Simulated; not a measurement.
Reactions of H₈N₂OSi₂ (`N[SiH](N)O[SiH3]`).

Calculated with an electronic-structure code (gas phase, PBE0-D4/def2-TZVP geometries, no zero-point term in ΔE). CCSD(T)/CBS adds triple-zeta CCSD(T) − MP2 to the extrapolated MP2 energy (def2 sets, frozen cores). This one scheme is used for every species. Functionals use def2-TZVPP. Elements past krypton have def2 core potentials. For Se, Sn outer-core shells are correlated without core-valence functions, which leaves a few kJ/mol of doubt a bond. Scalar relativity is left out up to krypton. Each species was taken in one conformer, which may not be the lowest.

```csv
reaction,CCSD(T)/CBS(def2) (eV)
`N[SiH](N)O[SiH3]` + `C[SiH](N)S` → `C[SiH](S)N[SiH3]` + `N[SiH](N)O`,0.49
`N[SiH](N)O[SiH3]` + `CC=S` → `[SiH3]CC=S` + `N[SiH](N)O`,?
`N[SiH](N)O[SiH3]` + `[OH][Sn]([F])([F])[F]` → `[F][Sn]([F])([F])[O][SiH3]` + `N[SiH](N)O`,?
`N[SiH](N)O[SiH3]` + `C=CCF` → `C=C([SiH3])CF` + `N[SiH](N)O`,1.09
`N[SiH](N)O[SiH3]` + H₂O → `N[SiH](N)O` + `O[SiH3]`,0.24
`N[SiH](N)O[SiH3]` + `CC[SeH]` → `CC[Se][SiH3]` + `N[SiH](N)O`,0.46
`N[SiH](N)O[SiH3]` + `N[SiH3]` → `N[SiH](N)N[SiH3]` + `O[SiH3]`,0.58
`N[SiH](N)O[SiH3]` + `N=CO` → `O/C=N/[SiH3]` + `N[SiH](N)O`,0.60
```

Fill in the missing values. (Best estimate.)

The calculation gave: `N[SiH](N)O[SiH3]` + `CC=S` → `[SiH3]CC=S` + `N[SiH](N)O`: +1.08 eV; `N[SiH](N)O[SiH3]` + `[OH][Sn]([F])([F])[F]` → `[F][Sn]([F])([F])[O][SiH3]` + `N[SiH](N)O`: +0.06 eV.

Largest T1 diagnostic: 0.016, for `CC=S`.

Wall times of runs on species here (3 to 14 atoms): PBE0-D4/def2-TZVPP single point (18 runs), 0.2 to 4.8 s each on 2 to 8 threads, plus one NVIDIA H100 GPU for 2 of the runs; PBE0-D4/def2-TZVP vibrational analysis (13 runs), 0.8 s to 3.3 min each on 2 to 8 threads. They ran on various AMD EPYC and Arm Neoverse processors (where recorded). Some hosts and some GPUs were shared, and the program was a development build.
